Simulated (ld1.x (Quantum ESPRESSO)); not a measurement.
Varying the PAW potential for Cm (Z = 96)

Base potential:

ld1.x (Quantum ESPRESSO) 7.5 input, shortened:

```
&input
   title='Cm', zed=96., rel=1, dft='PZ', iswitch=3,
   config='[Rn] 5f8 6d0 7s2 7p0'
 /
 &inputp
   pseudotype=3, lpaw=.true., tm=.true., lloc=-1, rcloc=1.15,
   nlcc=.true., new_core_ps=.true.,
   which_augfun='BG', rmatch_augfun=0.70
 /
8
6S  1  0   2.00   0.00  1.75  1.85  0.0
7S  2  0   2.00   0.00  1.75  1.85  0.0
6P  2  1   6.00   0.00  3.00  3.40  0.0
7P  3  1   0.00   0.00  3.00  3.40  0.0
6D  3  2   0.00   0.00  3.05  4.20  0.0
6D  3  2   0.00   0.35  3.05  4.20  0.0
5F  4  3   8.00   0.00  0.80  1.05  0.0
5F  4  3   0.00   1.85  0.80  1.05  0.0
 &test
   configts(1)='5f8 6s2 6p6 6d0 7s2 7p0'
 /
```

Cutoffs, loose and tight: the cutoffs (Ry, on a coarse ladder) from which the occupation-weighted sum of valence levels, in a spherical-Bessel basis at the reference potential, stays within 10 and 1 mRy of its value at 400 Ry. They do not see the model core or the augmentation charge, which bear on the density cutoff. Test errors are all-electron minus pseudo excitation energies from the reference, over the configurations 5f7 6s2 6p6 6d1 7s2 7p0; 5f7 6s2 6p6 6d1 7s1 7p0; 5f7 6s2 6p6 6d1 7s0 7p0; 5f6 6s2 6p6 6d0 7s0 7p0; 5f6 6s2 6p6 6d1 7s2 7p0; 5f8 6s2 6p6 6d1 7s0 7p0; 5f7 6s2 6p6 6d2 7s0 7p0 (two spin-polarised tests are not counted in the largest error). A dash means not determined; rows that change the core or the reference have their own tests.

A true bound ghost makes a file unfit for plane-wave use even where its test errors are small: the radial tests pick states by their node count and pass the ghost by.

Cutoffs are not given where the Bessel-basis levels miss the radial ones by over 6 mRy, ghosts where they miss by over 20 mRy; a channel whose overlap is not positive is not tested.

A file whose overlap is not positive is unfit for use, and its test errors describe a broken file.

| change | outcome | bound ghosts | largest test error (meV) |
| --- | --- | --- | --- |
| base | generated, overlap not positive | s (p, d not tested, overlap not positive) | test run stopped at test 1 of 9 (negative rho) |
| all radii but the core radius scaled by about 0.88 (s 1.62, p 2.98, d 3.68, f 0.92 bohr, rcut 1.54/2.64/2.68/0.70); local potential all-electron potential smoothed inside 1.00 bohr (lloc = -1); augmentation BG, radius 0.62 bohr | failed: new_paw_hamiltonian: negative rho | – | – |
| all radii but the core radius scaled by about 1.21 (s 2.24, p 4.12, d 5.10, f 1.28 bohr, rcut 2.12/3.64/3.70/0.98); local potential all-electron potential smoothed inside 1.40 bohr (lloc = -1); augmentation BG, radius 0.86 bohr | generated, overlap not positive | s, p (d not tested, overlap not positive) | test run stopped at test 1 of 9 (negative rho) |
| all radii but the core radius scaled by about 1.34 (s 2.48, p 4.56, d 5.64, f 1.40 bohr, rcut 2.34/4.02/4.08/1.08); local potential all-electron potential smoothed inside 1.54 bohr (lloc = -1); augmentation BG, radius 0.94 bohr | failed: compute_chi: n is too large | – | – |

(1) What comes out with this change to the base: all radii but the core radius scaled by about 1.11 (s 2.06, p 3.78, d 4.66, f 1.16 bohr, rcut 1.94/3.34/3.38/0.88); local potential all-electron potential smoothed inside 1.28 bohr (lloc = -1); augmentation BG, radius 0.78 bohr?

Answers

(1) outcome: generated, overlap not positive; bound ghosts: p (s, d not tested, overlap not positive); largest test error (meV): test run stopped at test 1 of 9 (negative rho). A file whose overlap is not positive is unfit for use, and its test errors describe a broken file.

Reading the sweep of the scale of all radii but the core radius (base = 1) (base included, trends over the rows without a ghost): Bound ghosts are found at 1, 1.11, 1.21. Every judged row has one, so this setting neither creates nor removes them. The generation fails at 0.88, 1.34.

Timing: 5 timed runs behind this (2 unconverged or failed) lasted 0.21 to 2.7 s of wall time each (median 2 s), on one thread (processor not recorded).
